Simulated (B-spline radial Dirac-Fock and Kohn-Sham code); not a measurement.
1s emission of Ra⁶⁺

System: radium as Ra⁶⁺ in the configuration [Xe] 4f14 5d10 6s2 6p2.

The run's input, task.json:

```json
{"items": [{
  "Z": 88,
  "q": 6,
  "cfg": [[1, 0, 2], [2, 0, 2], [2, 1, 6], [3, 0, 2], [3, 1, 6], [3, 2, 10], [4, 0, 2], [4, 1, 6], [4, 2, 10], [4, 3, 14], [5, 0, 2], [5, 1, 6], [5, 2, 10], [6, 0, 2], [6, 1, 2]],
  "A": 226,
  "rrms": 5.7211,
  "do": ["binding", "quiet", "decay"],
  "holes": ["K", "L1", "L2", "L3", "M1", "M2", "M3", "M4", "M5", "N1", "N2", "N3", "N4", "N5", "N6", "N7"]
}]}
```

Launch: `python xray_run.py task.json out`

Model: independent-particle radiative and Coulomb Auger rates from relativistic LDA hole-state orbitals, with Dirac-Fock energies. Program: a radial finite-basis atomic code.

```
line  multipole  energy (eV)  width (meV)  share (%)
K-L1         M1      84671.1         62.6     0.0825
K-L2         E1      85425.7        22500       29.7
K-L3         E1      88465.2        36800       48.5
K-M1         M1      99080.7         19.9     0.0263
K-M2         E1      99420.1         4130       5.45
K-M3         E1     100118.5         8120       10.7
K-M4         E2     100659.7          133      0.176
K-M5         E2     100802.3          156      0.206
K-N2         E1     102846.4         1020       1.34
K-N3         E1     103025.7         2050       2.70
K-N4         E2     103269.2         37.8     0.0498
K-N5         E2     103302.5         44.3     0.0584
K-O2         E1     103713.0          230      0.304
K-O3         E1     103752.1          461      0.608
K-P2         E1     103903.3         16.1     0.0213
K-P3         E1     103911.0         33.5     0.0441
```

The listed lines hold 100.0 % of the radiative rate. The radiative width is 75.9 eV in the length form and 77.6 eV in the velocity form; the two differ because the transition energies are not eigenvalue differences of the potential that gave the orbitals. Kα2/Kα1 is 0.611 and Kβ/Kα is 0.278.

Values without a named source are computed, but for edge energies of neutral atoms, which are taken from tables.
